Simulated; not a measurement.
Results of a calculation; reference values are marked as such.
Ionisation ladder of chlorine, from Cl I to Cl XVII. Each ion is in the ground configuration listed by NIST, and IE = E(next ion) - E(this ion), with E = 0 for the bare nucleus. Level of theory: Dirac Kohn-Sham, relativistic LDA (MacDonald-Vosko exchange, VWN5 correlation), spin-unpolarised, spherical densities, finite nucleus; open shells fill j = l - 1/2 first; Fermi nuclear charge, rms radius 3.3654 fm (a radial shooting solver on a logarithmic mesh with Libxc functionals).

species	configuration	E (hartree)	IE, Delta-SCF (eV)	-e(HOMO) (eV)	HOMO	<r> HOMO (bohr)	IE, NIST (eV)	kind	error (eV)
Cl I	[Ne] 3s2 3p5	-459.87837	13.918	8.656	3p3/2	1.85	12.968	exp.	+0.950
Cl II	[Ne] 3s2 3p4	-459.36691	25.461	19.450	3p3/2	1.71	23.814	exp.	+1.648
Cl III	[Ne] 3s2 3p3	-458.43123	38.314	31.689	3p3/2	1.60	39.8	semi-emp.	-1.486
Cl IV	[Ne] 3s2 3p2	-457.02323	52.482	45.310	3p1/2	1.51	53.2	semi-emp.	-0.758
Cl V	[Ne] 3s2 3p1	-455.09453	67.424	59.812	3p1/2	1.44	67.7	semi-emp.	-0.256
Cl VI	[Ne] 3s2	-452.61674	97.778	89.506	3s1/2	1.31	96.94	semi-emp.	+0.838
Cl VII	[Ne] 3s1	-449.02345	114.01	106.06	3s1/2	1.27	114.20	exp.	-0.2
Cl VIII	[Ne]	-444.83384	349.23	322.44	2p3/2	0.401	348.31	exp.	+0.9
Cl IX	[He] 2s2 2p5	-432.00002	404.67	376.48	2p3/2	0.387	400.85	exp.	+3.8
Cl X	[He] 2s2 2p4	-417.12874	462.83	433.31	2p3/2	0.375	456.7	semi-emp.	+6.1
Cl XI	[He] 2s2 2p3	-400.12014	523.55	492.78	2p3/2	0.363	530.0	semi-emp.	-6.4
Cl XII	[He] 2s2 2p2	-380.88000	589.05	557.00	2p1/2	0.351	591.6	semi-emp.	-2.5
Cl XIII	[He] 2s2 2p1	-359.23282	654.41	621.44	2p1/2	0.341	656.3	semi-emp.	-1.9
Cl XIV	[He] 2s2	-335.18369	749.33	720.95	2s1/2	0.386	750.2	semi-emp.	-0.9
Cl XV	[He] 2s1	-307.64628	803.50	777.46	2s1/2	0.380	809.20	theory	-5.7
Cl XVI	[He]	-278.11826	3665.2	3538.9	1s1/2	0.0902	3658.3	theory	+6.9
Cl XVII	1s1	-143.42407	3902.8	3790.2	1s1/2	0.0885	3946.3	theory	-43.5

Reference values: NIST Atomic Spectra Database (exp. = measured, semi-emp. = semi-empirical, theory = theoretical value adopted there). Errors are taken from the NIST values before rounding. The ionisation energy per charge of the ion left behind rises most, in proportion, at Cl XVI ([He]), from 53.567 to 229.08 eV. Against the entries that are not theoretical the mean signed error is +0.7 % and the largest +7.3 %. Spin polarisation and multiplet splitting are left out, so open shells lie too high by an amount that depends on their filling.

Beside tabulated values, note that spin-unpolarised runs miss the spin-polarisation part of the exchange energy of open shells.

Timing: 17 timed runs behind this took 0.01 to 0.07 s of wall time each (median 0.04 s), on one thread (processor not recorded).
